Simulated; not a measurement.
Values are calculated unless marked as measured or tabulated.
Question: These are the eigenvalues of the occupied orbitals of an atom or ion with whole-number occupations (eV). Level of theory: scalar-relativistic Kohn-Sham, r2SCAN, spin-polarised, spherical densities, finite nucleus; meta-GGA in the generalised Kohn-Sham scheme; Fermi nuclear charge, rms radius of each element as measured or else 0.836 A^(1/3) + 0.57 fm (a radial shooting solver on a logarithmic mesh with Libxc functionals).

| orbital | eigenvalue |
|---|---|
| 1s up | -207072.5 |
| 1s down | -207072.4 |
| 2s up | -42801.35 |
| 2s down | -42801.17 |
| 2p up | -31496.38 |
| 2p down | -31496.19 |
| 3s up | -11586.04 |
| 3s down | -11585.97 |
| 3p up | -8576.649 |
| 3p down | -8576.587 |
| 3d up | -6849.390 |
| 3d down | -6849.258 |
| 4s up | -3381.547 |
| 4s down | -3381.383 |
| 4p up | -2407.787 |
| 4p down | -2407.678 |
| 4d up | -1748.859 |
| 4d down | -1748.710 |
| 4f up | -1152.049 |
| 4f down | -1151.888 |
| 5s up | -918.1543 |
| 5s down | -917.6864 |
| 5p up | -594.1825 |
| 5p down | -593.8115 |
| 5d up | -351.0162 |
| 5d down | -350.6769 |
| 6s up | -194.6216 |
| 6s down | -193.5581 |
| 5f up | -129.4870 |
| 5f down | -128.9816 |
| 6p up | -103.1733 |
| 6p down | -101.4521 |
| 6d up | -36.1202 |
| 6d down | -33.8961 |
| 7s up | -30.0992 |
| 7s down | -27.0503 |
| 7p up | -11.9341 |
| 7d up | -1.2538 |

Which element is it, and in what charge state? The configuration may be excited. Open shells, if any, are filled with parallel spins first.

Answer: Z = 115, moscovium, charge 0: Mc in [Rn] 5f14 6d8 7s2 7p3 7d2. The list shows which subshells hold electrons but not how many an open one holds; the 1s level, -7609.8 hartree, gives Z - s = 123.4 by -(Z - s)^2/2, which with screening and relativity narrows Z to a few neighbours, and the depths of the outer levels then fix element, charge and occupations together.

Time and hardware: the run behind this took 0.34 s of wall time on one thread (processor not recorded).
